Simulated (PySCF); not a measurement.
A calculated (PBE, PySCF 2.14, aug-cc-pVTZ-X2C, scalar relativity by spin-free X2C-1e) atom or ion has these occupied shells.

```tsv
shell	electrons	orbital energy (eV)	rms radius, mean of both spins (bohr)
1s α	1	-100879.0	0.0166
1s β	1	-100879.0	0.0166
2s α	1	-18451.0	0.0672
2s β	1	-18451.0	0.0672
2p α	3	-15706.9	0.0626
2p β	3	-15706.9	0.0626
3s α	1	-4553.0	0.171
3s β	1	-4553.0	0.171
3p α	3	-3774.8	0.175
3p β	3	-3774.8	0.175
3d α	5	-2994.0	0.160
3d β	5	-2994.0	0.160
4s α	1	-1102.1	0.372
4s β	1	-1102.1	0.372
4p α	3	-845.49	0.398
4p β	3	-845.49	0.398
4d α	5	-554.31	0.420
4d β	5	-554.31	0.420
4f α	7	-244.35	0.431
4f β	7	-244.35	0.431
5s α	1	-221.79	0.797
5s β	1	-221.79	0.797
5p α	3	-145.56	0.897
5p β	3	-145.55	0.897
5d α	5	-58.765	1.11
5d β	5	-58.760	1.11
6s α	1	-29.614	1.88
6s β	1	-29.594	1.88
6p α	3	-13.628	2.39
6p β	3	-13.602	2.39
7p α	1	-1.479	8.19
```

Name the element and its charge.

Fr (francium, neutral), in [Rn] 7p1, 2P determinant (an excited configuration).
